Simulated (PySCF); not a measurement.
## Radial density of Fr⁷⁸⁺ (francium, charge +78)

PW91, [He] 2s2 2p5, 2P determinant. Calculation: PySCF 2.14, in an even-tempered Gaussian basis (18 s from 62 bohr⁻², ratio 2.2; 13 p from 80 bohr⁻², ratio 2.2; 5 d from 310 bohr⁻², ratio 2.4; 5 f from 460 bohr⁻², ratio 2.4; 4 g from 690 bohr⁻², ratio 2.4); the spin-free X2C one-electron Hamiltonian (Gaussian nucleus).

```csv
r (bohr),4πr²ρ (e/bohr),4πr²(ρα − ρβ)
0.0128,110.2,3.0291
0.0215,87.36,8.8553
0.0362,111.6,16.2397
0.0610,98.74,13.2559
0.103,20.86,2.7301
0.172,0.3941,0.0545
0.290,0.0001598,0.0000
```

Densities and radii are taken from the X2C orbitals without a picture-change correction, which distorts them close to the nucleus.

Spin-orbit coupling, absent here, splits the open shell strongly.
